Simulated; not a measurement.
Species: Mc. Configuration: [Rn] 5f14 6d10 7s2 7p2.5 6f0.5 (fractional occupations, a model configuration). Calculated with a radial shooting solver on a logarithmic mesh with Libxc functionals: scalar-relativistic Kohn-Sham, SCAN, spin-polarised, spherical densities, finite nucleus; open shells are filled with parallel spins first (spin-orbit coupling, left out, can overturn this in heavy ions); meta-GGA in the generalised Kohn-Sham scheme; Fermi nuclear charge, rms radius 6.1 fm (estimated from 0.836 A^(1/3) + 0.57 fm).

Radial electron density D(r) = 4 pi r^2 rho(r):

r (bohr),D(r) (e/bohr),spin D(r)
0.001393,106.6,-0.000429
0.002045,139.7,-0.000445
0.003003,169.5,-0.000238
0.004409,185.4,0.000512
0.006472,178.4,0.00238
0.009579,157.0,0.00620
0.01406,159.1,0.0116
0.02065,208.6,0.0147
0.03031,243.6,0.00678
0.0445,203.2,-0.00555
0.06534,210.1,0.0102
0.09669,237.1,0.0150
0.142,168.1,0.00206
0.2084,191.3,0.0308
0.306,104.2,0.0111
0.4492,82.33,0.0501
0.6648,55.15,0.0503
0.9761,27.55,0.146
1.433,13.78,-0.0714
2.104,4.959,0.886
3.089,1.523,0.997
4.571,0.2975,0.280
6.711,0.02027,0.0202
9.853,0.001002,0.00100
14.47,0.005185,0.00519
21.24,0.02057,0.0206
31.43,0.02282,0.0228
46.14,0.001470,0.00147

D(r) has 6 maxima, at r = 0.00478, 0.0296, 0.0871, 0.203, 0.468, 26.6 bohr, and minima at 0.0115, 0.0526, 0.148, 0.386 bohr, inside which lie 1.76, 10.40, 30.18, 62.89 electrons.

The calculation behind this took 0.62 s of wall time on one thread (processor not recorded).
